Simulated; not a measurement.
Ideal-gas functions of C$_{2}$H$_{5}$AlS (`[CH2]1C[S][AlH]1`) at 600 K and 1 bar, from a frequency run at PBE0-D4/def2-TZVP.

Molar mass 88.11 g/mol, point group Cs (symmetry number 1), electronic degeneracy 1, moments of inertia 77.76, 98.895, 170.383 u Å². Harmonic wavenumbers (cm⁻¹, unscaled): 94, 390, 392, 503, 587, 601, 656, 716, 817, 969, 1061, 1068, 1221, 1234, 1426, 1474, 1937, 3075, 3086, 3122, 3145.

Use S(trans) = R[1.5 ln M + 2.5 ln T − 1.1517]; rotational temperatures θ = 24.2544 K / I; S(rot) = R[ln(√π/σ · √(T³/θAθBθC)) + 1.5]; for each mode x = 1.438777 ν̃/T, S = R[x/(eˣ − 1) − ln(1 − e⁻ˣ)] and H = RT x/(eˣ − 1); 1 cm⁻¹ = 0.0119627 kJ/mol; R = 8.31446 J/(mol·K).

Q: By hand: the entropy, in J/(mol·K).

A: Translation 179.2. Rotation: θ = 0.3119, 0.2453, 0.1424 K, giving 115.8. Vibration, mode by mode: 20.72, 9.17, 9.13, 7.24, 6.13, 5.96, 5.36, 4.77, 3.94, 2.95, 2.48, 2.45, 1.83, 1.79, 1.24, 1.13, 0.46, 0.04, 0.04, 0.04, 0.04, in all 86.9. Electronic 0.0. Sum 381.9 J/(mol·K).

Q: By hand: H − E and G − E in kJ/mol, counted from the electronic energy.

A: Zero-point energy ½ × 27574 × 0.0119627 = 164.9; thermal vibration 29.5; translation, rotation and pV give 4 RT = 20.0. H − E = 214.4 kJ/mol, and G − E = 214.4 − 600 × 381.9/1000 = -14.7 kJ/mol.

Vibration gives 23 % of the entropy, 20.7 J/(mol·K) of it from the mode under 150 cm⁻¹: soft modes count most, and the harmonic formula is weakest for them.

Wall times of runs on this molecule (9 atoms): PBE0-D4/def2-TZVP relaxation, 27 s; PBE0-D4/def2-TZVP vibrational analysis, 3.3 min. They ran on 2 threads of AMD EPYC 7R13. The hosts were shared, so the times are rough. The program was a development build.
